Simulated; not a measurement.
Results of a calculation; reference values are marked as such.
Q: Ra2.75+, configuration [Ar] 3d10 4s1.25 4p6 4d10 4f14 5s2 5p6 5d10 6s2 6p6 (fractional occupations, a model configuration). Level of theory: Dirac Kohn-Sham, PBEsol, spin-unpolarised, spherical densities, finite nucleus; Fermi nuclear charge, rms radius 5.7211 fm (a radial shooting solver on a logarithmic mesh with Libxc functionals). Some entries of the table are withheld. Estimate them.

orbital  occ.  eigenvalue (eV)  r(max) (bohr)
1s1/2       2        -103921.7       0.008787
2s1/2       2              (1)        0.05191
2p1/2       2        -18429.08        0.03743
2p3/2       4        -15355.01        0.04586
3s1/2       2        -4776.595         0.1462
3p1/2       2              (2)         0.1357
3p3/2       4              (3)         0.1525
3d3/2       4        -3241.816         0.1177
3d5/2       6        -3096.549         0.1222
4s1/2    1.25        -1201.783         0.3262
4p1/2       2        -1060.032         0.3225
4p3/2       4        -880.6117         0.3556
4d3/2       4        -650.8713         0.3442
4d5/2       6        -617.3884         0.3539
4f5/2       6        -316.7197            (4)
4f7/2       8        -308.3172            (5)
5s1/2       2        -271.9874         0.6853
5p1/2       2              (6)            (7)
5p3/2       4              (8)            (9)
5d3/2       4         -99.7062         0.8547
5d5/2       6         -93.8178         0.8791
6s1/2       2         -57.5481          1.488
6p1/2       2         -42.6553          1.636
6p3/2       4         -36.1007          1.822

A: 
(1) 2s1/2 eigenvalue (eV): -19121.25
(2) 3p1/2 eigenvalue (eV): -4458.922
(3) 3p3/2 eigenvalue (eV): -3758.994
(4) 4f5/2 r(max) (bohr): 0.3042
(5) 4f7/2 r(max) (bohr): 0.3085
(6) 5p1/2 eigenvalue (eV): -218.5464
(7) 5p1/2 r(max) (bohr): 0.7082
(8) 5p3/2 eigenvalue (eV): -178.0890
(9) 5p3/2 r(max) (bohr): 0.7794

The run behind this took 0.18 s of wall time on one thread (processor not recorded).
